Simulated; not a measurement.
Isolated molecules relaxed with PBE0-D4/def2-TZVP; ΔE leaves out vibrations. CBS: MP2 limit from def2 TZ/QZ plus the TZ coupled-cluster correction, frozen cores. This one scheme is used for every species. Functionals use def2-TZVPP. B3LYP here is the variant with VWN-RPA as its local correlation; programs differ in this. For Ge outer-core shells are correlated without core-valence functions, which leaves a few kJ/mol of doubt a bond. Scalar relativity is left out up to krypton. One conformer a species, not always the lowest.

`C=[CH][GeH2][OH]` + H₂O → `[OH][GeH2][OH]` + ethylene  (formal hydrolysis of a Ge–C bond)

```json
{"level": "PBE-D4", "ΔE (kJ/mol)": "-42.5", "difference from CCSD(T)/CBS": "0.2"}
{"level": "r2SCAN-D4", "ΔE (kJ/mol)": "-49.2", "difference from CCSD(T)/CBS": "-6.5"}
{"level": "PBE0-D4", "ΔE (kJ/mol)": "-41.9", "difference from CCSD(T)/CBS": "0.8"}
{"level": "B3LYP-D4", "ΔE (kJ/mol)": "-48.7", "difference from CCSD(T)/CBS": "-6.0"}
{"level": "ωB97X-V", "ΔE (kJ/mol)": "-49.7", "difference from CCSD(T)/CBS": "-7.0"}
{"level": "ωB97M-V", "ΔE (kJ/mol)": "-47.6", "difference from CCSD(T)/CBS": "-4.9"}
{"level": "B2PLYP", "ΔE (kJ/mol)": "-52.9", "difference from CCSD(T)/CBS": "-10.2"}
{"level": "PBE", "ΔE (kJ/mol)": "-46.5", "difference from CCSD(T)/CBS": "-3.8"}
{"level": "r2SCAN", "ΔE (kJ/mol)": "-50.3", "difference from CCSD(T)/CBS": "-7.6"}
{"level": "PBE0", "ΔE (kJ/mol)": "-45.5", "difference from CCSD(T)/CBS": "-2.8"}
{"level": "B3LYP", "ΔE (kJ/mol)": "-55.2", "difference from CCSD(T)/CBS": "-12.5"}
{"level": "HF/def2-TZVPP", "ΔE (kJ/mol)": "-63.3", "difference from CCSD(T)/CBS": "-20.6"}
{"level": "MP2/def2-TZVPP", "ΔE (kJ/mol)": "-44.3", "difference from CCSD(T)/CBS": "-1.6"}
{"level": "SCS-MP2/def2-TZVPP", "ΔE (kJ/mol)": "-49.5", "difference from CCSD(T)/CBS": "-6.8"}
{"level": "CCSD/def2-TZVPP", "ΔE (kJ/mol)": "-46.9", "difference from CCSD(T)/CBS": "-4.2"}
{"level": "CCSD(T)/def2-TZVPP", "ΔE (kJ/mol)": "-45.2", "difference from CCSD(T)/CBS": "-2.5"}
{"level": "HF/def2-QZVPP", "ΔE (kJ/mol)": "-64.6", "difference from CCSD(T)/CBS": "-21.9"}
{"level": "MP2/def2-QZVPP", "ΔE (kJ/mol)": "-43.2", "difference from CCSD(T)/CBS": "-0.5"}
{"level": "SCS-MP2/def2-QZVPP", "ΔE (kJ/mol)": "-48.6", "difference from CCSD(T)/CBS": "-5.9"}
{"level": "HF/CBS(def2)", "ΔE (kJ/mol)": "-64.7", "difference from CCSD(T)/CBS": "-22.0"}
{"level": "MP2/CBS(def2)", "ΔE (kJ/mol)": "-41.7", "difference from CCSD(T)/CBS": "1.0"}
{"level": "CCSD/CBS(def2)", "ΔE (kJ/mol)": "-44.4", "difference from CCSD(T)/CBS": "-1.7"}
{"level": "CCSD(T)/CBS", "ΔE (kJ/mol)": "-42.7", "difference from CCSD(T)/CBS": "0"}
```

Largest T1 diagnostic among the species: 0.012.

In def2-TZVPP, CCSD(T) changes the Hartree–Fock value by +18.1 kJ/mol (the triples alone add +1.7 kJ/mol) and MP2 changes it by +19.0 kJ/mol. The D4 term adds +6.5 kJ/mol with B3LYP and +3.6 kJ/mol with PBE0; it sums over pairs of atoms, weighted by their polarisabilities, and B3LYP, whose exchange is more repulsive, gets the larger term.

CCSD(T)/CBS has its own doubt, a few kJ/mol and more with outer-core shells, so smaller differences from it don't rank the levels.

Wall times of runs on species here (3 to 10 atoms): PBE0-D4/def2-TZVPP single point (4 runs), 0.2 to 2.3 s each on 2 to 4 threads; B3LYP-D4/def2-TZVPP single point (4 runs), 0.25 to 3.4 s each on 2 to 4 threads; B97M-V/def2-TZVPP single point (3 runs), 0.55 to 2.3 s each on 2 threads; CCSD(T)/def2-QZVPP single point (2 runs), 1.4 to 7 s each on 2 threads, plus one NVIDIA H100 GPU for one of the runs; CCSD(T)/def2-TZVPP single point (4 runs), 0.3 s to 1.8 min each on 2 to 4 threads; PBE0-D4/def2-TZVP vibrational analysis (3 runs), 0.8 to 27 s each on 2 threads. They ran on AMD EPYC 7R13 or Arm Neoverse V2 (where recorded). Some hosts and some GPUs were shared with other jobs. The program was a development build.
